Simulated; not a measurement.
Species: Ti7+. Configuration: [He] 2s2 2p5.75 3s2 3p3 4s0.25 (fractional occupations, a model configuration).

Method: non-relativistic Kohn-Sham, Wu-Cohen GGA, spin-unpolarised, spherical densities, point nucleus; computed with a radial shooting solver on a logarithmic mesh with Libxc functionals.

Energy parts (eV):
| part | energy |
|---|---|
| total | -22511.847 |
| kinetic | 22496.811 |
| electron-nucleus | -51184.349 |
| Hartree | 7176.302 |
| exchange-correlation | -1000.610 |

Orbitals (lengths in bohr, moments of r in powers of bohr; <r^-3> diverges for s and p1/2; r(max) is where P^2 peaks; r(90%) holds 90 % of the orbital's charge):
| orbital | occ. | eigenvalue (eV) | <r^-3> | r(max) | <1/r> | r(90%) |
|---|---|---|---|---|---|---|
| 1s | 2 | -4995.892 | - | 0.04615 | 21.52 | 0.125 |
| 2s | 2 | -680.4379 | - | 0.2702 | 4.527 | 0.504 |
| 2p | 5.75 | -595.1864 | 263.1 | 0.2190 | 4.468 | 0.472 |
| 3s | 2 | -183.3087 | - | 0.8262 | 1.553 | 1.34 |
| 3p | 3 | -158.7976 | 41.76 | 0.8291 | 1.476 | 1.39 |
| 4s | 0.25 | -77.8747 | - | 1.886 | 0.7143 | 2.77 |

The highest occupied level is 4s at -77.875 eV. Summed over all electrons, <r^2> = 6.793 bohr^2, which gives a Langevin (diamagnetic) susceptibility term of -5.38 x 10^-6 cm^3/mol.

Cost: the run behind this needed 0.08 s on one thread (processor not recorded).
